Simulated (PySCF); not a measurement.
Ga2(mu-NH2)2(Me)4 (C4H16Ga2N2), SMILES [CH3][Ga]([CH3])[NH2].[CH3][Ga]([CH3])[NH2] (of the two monomers; the molecule is their bridged dimer), neutral, multiplicity 1.

Geometry: B3LYP-D3(BJ)/def2-SVP. The isomer is the one that the SMILES or the coordinates give; other isomers of the formula were not compared. The values are those of a single conformer.

All values below come from C-PCM-ωB97X/def2-SVP in PySCF.

The values are the electrostatic part of the solvation free energy, E(continuum) − E(gas) at the gas-phase geometry, in a cavity of scaled van der Waals radii (PySCF's table); cavitation and dispersion terms are not included. A continuum can't describe solvent molecules that bind to the metal. In vacuum the orbital gap is 12.29 eV. The dipole moment in vacuum is 0.00 D.

### Question
Estimate the values in water (ε = 78.36), tetrahydrofuran (ε = 7.43), dichloromethane (ε = 8.93). (An estimate is asked for; the answer gives what the named calculation found.)

### Answer

| solvent | ε | ΔG(elec) (kcal/mol) | dipole (D) | gap (eV) |
|---|---|---|---|---|
| water | 78.36 | -4.0 | 0.00 | 12.31 |
| tetrahydrofuran | 7.43 | -3.4 | 0.00 | 12.31 |
| dichloromethane | 8.93 | -3.5 | 0.00 | 12.31 |
